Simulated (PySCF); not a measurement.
A side-by-side comparison of computed properties.

First species: C₈H₅NO.
SMILES: `N#CC1=CC(=O)C=CC=C1`

Second species: C4H5FN2.
Z-matrix (Å and degrees, GFN2-xTB geometry), rows numbered from 1:
```
C 
N   1  1.4342
C   2  1.3488  1  127.35
C   3  1.3780  2  105.46  1  -179.95
F   4  1.3400  3  126.60  2  -179.88
C   4  1.3980  3  106.08  2    -0.00
N   6  1.3207  4  109.34  3     0.00
H   1  1.0877  2  107.43  3  -178.95
H   1  1.0913  2  110.63  3   -59.52
H   1  1.0917  2  110.75  3    61.56
H   3  1.0699  2  123.14  1    -0.04
H   6  1.0699  4  129.24  3  -179.94
```

Levels: PBE0/def2-SVPD for dipole moment, HOMO energy, LUMO energy, HOMO–LUMO gap, static isotropic polarisability and electronic spatial extent ⟨r²⟩ about the centre of nuclear charge; TDDFT PBE0/def2-SVPD for lowest singlet excitation; TDA PBE0/def2-SVPD for lowest triplet excitation (Tamm–Dancoff); GFN2-xTB for rotational constant A and rotational constant C. Geometries: GFN2-xTB. Each structure is a single optimised conformer of the isolated species, non-relativistic unless stated; the electronic structure was computed with PySCF and density fitting.

Which of the two has the higher T1 energy, and by how much?

The second: 4.62 eV against 2.29 eV, a difference of 2.33 eV.

Which of the two has the higher LUMO energy, and by how much?

The second: 0.14 eV against -3.20 eV, a difference of 3.34 eV.

Which has the higher rotational constant A?

The second: 7.544 GHz against 2.201 GHz, a difference of 5.343 GHz.

Which of the two has the higher dipole moment, and by how much?

The first: 5.34 D against 2.79 D, a difference of 2.55 D.

Which has the higher rotational constant C?

The second: 1.614 GHz against 0.743 GHz, a difference of 0.871 GHz.

Which of the two has the higher ⟨r²⟩, and by how much?

The first: 1429 bohr² against 706 bohr², a difference of 723 bohr².

Which of the two has the higher HOMO–LUMO gap, and by how much?

The second: 7.23 eV against 4.44 eV, a difference of 2.79 eV.

Which has the higher S1 energy?

The second: 6.37 eV against 3.29 eV, a difference of 3.08 eV.

On the first: The dipole matches unit charges of opposite sign 1.11 Å apart (1 e·Å = 4.8032 D). A dipole of 5.34 D is allowed in Cs, and pure rotational transitions are dipole-allowed.

On the second: In atomic units the dipole is 1.10 e·bohr (1 au = 2.5417 D). S1 lies 0.86 eV below the HOMO–LUMO gap; its leading configuration is HOMO→LUMO, weight 0.85.

Cost: of two timed runs behind this (TDDFT PBE0/def2-SVPD; inputs of 12 to 15 atoms), the shorter took 34 s of wall time and the longer 46 s, on one thread of Arm Neoverse N1 or Arm Neoverse V2. The hosts were shared, so the times are rough.
